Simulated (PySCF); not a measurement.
Isomers of C5H3FO.

All values: CAM-B3LYP/def2-SVPD (PySCF) at GFN2-xTB geometries, gas phase, one conformer each. Core orbitals are frozen in the response; Δα² is half the sum of the squared differences of the principal polarisabilities.

Question: Rank by polarisability anisotropy Δα, lowest first.
A. `[CH2:1]=[CH:2][c:3]1[c:4]([F:5])[c:6]1=[O:7]` with C1–C2–C3–C4 180°
B. `C(C#CC)(F)=C=O`
C. `[CH:1]#[C:2][C:3](=[O:4])/[CH:5]=[CH:6]\[F:7]` with C2–C3–C5–C6 0°
D. `[O:1]=[CH:2][C:3]1=[CH:4][C:5]/1=[CH:6]\[F:7]` with O1–C2–C3–C4 180°
E. `C=C(F)C#CC=O`
F. `[CH:1]#[C:2][CH2:3][C:4]([F:5])=[C:6]=[O:7]` with C2–C3–C4–F5 80°

Answer: F (4.45 Å³), C (5.40 Å³), A (6.51 Å³), D (7.53 Å³), B (8.76 Å³), E (10.31 Å³).

Question: Rank by dipole moment, lowest first.
A. `C(F)(=C)C#CC=O`
B. `[O:1]=[CH:2][C:3]1=[CH:4][C:5]/1=[CH:6]\[F:7]` with O1–C2–C3–C4 180°
C. `[CH:1]#[C:2][CH2:3][C:4]([F:5])=[C:6]=[O:7]` with C2–C3–C4–F5 80°
D. `CC#CC(F)=C=O`
E. `[CH:1]#[C:2][C@H:3]([F:4])[CH:5]=[C:6]=[O:7]` with C2–C3–C5–C6 -134°
F. `[CH:1]#[C:2][C:3](=[O:4])/[CH:5]=[CH:6]\[F:7]` with C2–C3–C5–C6 0°

Answer: C (1.61 D), E (1.80 D), A (2.22 D), D (2.48 D), F (3.18 D), B (3.48 D).

All values together:

| SMILES | μ (D) | HOMO (eV) | LUMO (eV) | α (Å³) | Δα (Å³) |
| --- | --- | --- | --- | --- | --- |
| O=CC1=CC/1=C\F | 3.48 | -7.92 | -1.88 | 9.83 | 7.53 |
| CC#CC(F)=C=O | 2.48 | -7.82 | -1.24 | 9.84 | 8.76 |
| C=Cc1c(F)c1=O | 4.38 | -8.90 | -1.03 | 9.35 | 6.51 |
| C#CC(=O)C(=C)F | 1.63 | -9.66 | -1.70 | 9.29 | 7.37 |
| C#C[C@H](F)C=C=O | 1.80 | -8.88 | -0.41 | 9.09 | 6.48 |
| C#CC(=O)/C=C/F | 2.39 | -9.69 | -1.50 | 9.39 | 7.59 |
| C#CC(=O)/C=C\F | 3.18 | -9.61 | -1.34 | 9.19 | 5.40 |
| O=CC1=CC/1=C/F | 2.48 | -7.90 | -1.92 | 9.73 | 8.15 |
| C=C(F)C#CC=O | 2.22 | -9.22 | -1.72 | 10.36 | 10.31 |
| C#CCC(F)=C=O | 1.61 | -8.38 | -1.04 | 8.88 | 4.45 |
| C#CC(=C=O)CF | 1.76 | -8.28 | -0.64 | 9.24 | 5.64 |

Conformers: `[O:1]=[CH:2][C:3]1=[CH:4][C:5]/1=[CH:6]\[F:7]` with O1–C2–C3–C4 180°; `[CH2:1]=[CH:2][c:3]1[c:4]([F:5])[c:6]1=[O:7]` with C1–C2–C3–C4 180°; `[CH:1]#[C:2][C:3](=[O:4])[C:5](=[CH2:6])[F:7]` with C2–C3–C5–C6 180°; `[CH:1]#[C:2][C@H:3]([F:4])[CH:5]=[C:6]=[O:7]` with C2–C3–C5–C6 -134°; `[CH:1]#[C:2][C:3](=[O:4])/[CH:5]=[CH:6]/[F:7]` with C2–C3–C5–C6 180°; `[CH:1]#[C:2][C:3](=[O:4])/[CH:5]=[CH:6]\[F:7]` with C2–C3–C5–C6 0°; `[O:1]=[CH:2][C:3]1=[CH:4][C:5]/1=[CH:6]/[F:7]` with O1–C2–C3–C4 0°; `[CH:1]#[C:2][CH2:3][C:4]([F:5])=[C:6]=[O:7]` with C2–C3–C4–F5 80°; `[CH:1]#[C:2][C:3](=[C:4]=[O:5])[CH2:6][F:7]` with C2–C3–C6–F7 94°.

Timing: 11 timed runs behind this (TDDFT CAM-B3LYP/def2-SVPD; inputs of 10 atoms) took 21 to 41 s of wall time each (median 34 s), on one thread of various Arm Neoverse and Intel Xeon processors. The hosts were shared, so the times are rough.
